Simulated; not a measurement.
Abstraction of Br: CBrF3 + C4H9 → CF3 + C4H9Br

Species: CBrF3 (bromofluoroform) `FC(F)(F)Br`, singlet; C4H9 (1-butyl radical) `[CH2]CCC`, doublet; CF3 (trifluoromethyl radical) `F[C](F)F`, doublet; C4H9Br `CCCCBr`, singlet. A radical takes Br: the energy is the difference in strength between two C–Br bonds in different surroundings.

Shapes, held fixed at every level: PBE0-D4/def2-TZVP. Flexible molecules stand in one conformer, not always the lowest. Programs: an electronic-structure code. The zero-point and thermal change to 298 K, harmonic and unscaled (PBE0-D4/def2-TZVP), is +9.2 kJ/mol.

| level | kind | ΔH(298 K) (kJ/mol) | less CCSD(T)/def2-SVP |
| --- | --- | --- | --- |
| MP2/def2-TZVPP | perturbation theory | -13.2 | -6.2 |
| HF/def2-SVP | Hartree–Fock | -8.3 | -1.3 |
| HF/def2-TZVPP | Hartree–Fock | -8.6 | -1.6 |
| r2SCAN-D4/def2-TZVPP | meta-GGA | +3.5 | +10.5 |
| B3LYP-D4/def2-TZVPP | global hybrid | -5.0 | +2.0 |
| PBE0-D4/def2-TZVPP | global hybrid | -5.2 | +1.8 |
| B2PLYP/def2-TZVPP | double hybrid | -6.5 | +0.5 |
| CCSD(T)/def2-SVP | coupled cluster or CI | -7.0 | 0.0 |

The highest level, CCSD(T)/def2-SVP, gives ΔH(298 K) = -7.0 kJ/mol; the levels span -13.2 to +3.5. They disagree on the sign: 1 of 8 are positive. The column of differences is taken from that level and isn't an error. No measured value is set beside it here. Open shells run unrestricted. Relativity is left out for Br. Outer-core shells of Br are correlated, in sets that cover them unevenly.

Cost: 28 timed runs behind this (inputs of 4 to 14 atoms) took 1.4 s to 2.7 min of wall time each (median 5.1 s), on 2 to 4 threads of various AMD EPYC and Arm Neoverse processors (where recorded), plus one NVIDIA H100 GPU for 7 of the runs. Some hosts and some GPUs were shared with other jobs. The program was a development build.
